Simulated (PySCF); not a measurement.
**How exact exchange moves a shielding**

Molecule: SMILES [F][Al]([F])[CH2][GeH3], CH₅AlF₂Ge.

Geometry:
| atom | x (Å) | y (Å) | z (Å) |
| --- | --- | --- | --- |
| F1 | 1.661 | 2.352 | 0.131 |
| Al2 | 2.128 | 0.778 | 0.373 |
| F3 | 3.629 | 0.554 | 1.039 |
| C4 | 0.944 | -0.665 | -0.085 |
| Ge5 | -0.954 | -0.182 | -0.035 |
| H6 | 1.127 | -1.523 | 0.583 |
| H7 | 1.178 | -1.009 | -1.108 |
| H8 | -1.830 | -1.422 | -0.299 |
| H9 | -1.308 | 0.391 | 1.352 |
| H10 | -1.247 | 0.883 | -1.105 |

GIAO shieldings (ppm, equivalent atoms averaged) in PySCF 2.14 on the PBE0-D3(BJ)/def2-SVP geometry, basis pcSseg-2, gas phase, non-relativistic:

| functional | exact exchange (%) | σ(F1/F3) | σ(Al2) | σ(C4) | σ(Ge5) |
| --- | --- | --- | --- | --- | --- |
| BLYP | 0 | 323.2 | 428.0 | 196.2 | 1460.8 |
| BP86 | 0 | 323.9 | 431.8 | 200.9 | 1480.1 |
| PBE | 0 | 323.6 | 431.7 | 201.7 | 1491.4 |
| B3LYP | 20 | 337.2 | 438.6 | 202.1 | 1506.1 |
| PBE0 | 25 | 341.7 | 445.7 | 208.3 | 1545.2 |
| BHandHLYP | 50 | 353.7 | 454.0 | 209.0 | 1570.5 |
| HF | 100 | 376.2 | 481.9 | 218.7 | 1670.0 |

Q: Fit each shielding as a line in the percentage of exact exchange.

A: σ(F1/F3) = 325.1 + 0.53 x (rms 2.0 ppm); σ(Al2) = 430.3 + 0.51 x (rms 1.8 ppm); σ(C4) = 200.0 + 0.19 x (rms 2.2 ppm); σ(Ge5) = 1478.5 + 1.92 x (rms 11.7 ppm). The functionals also differ in their semilocal parts, which the line can't hold; Hartree–Fock has no correlation at all.

Q: What does the line predict for mPW1PW91 (25 %), and what does the run give?

A: σ(F1/F3): 338.4 predicted, 342.9 computed; σ(Al2): 443.1 predicted, 446.6 computed; σ(C4): 204.8 predicted, 207.5 computed; σ(Ge5): 1526.5 predicted, 1537.4 computed ppm.

Run times: 8 timed runs behind this (inputs of 10 atoms) took 26 to 64 s of wall time each (median 47 s), on one thread of Arm Neoverse N1 or Arm Neoverse V1. For example: HF/pcSseg-2 NMR shielding, 26 s; B3LYP/pcSseg-2 NMR shielding, 38 s; BLYP/pcSseg-2 NMR shielding, 47 s; PBE/pcSseg-2 NMR shielding, 47 s; mPW1PW91/pcSseg-2 NMR shielding, 60 s; PBE0/pcSseg-2 NMR shielding, 64 s. This isn't a like-for-like benchmark. The hosts were shared with other jobs.
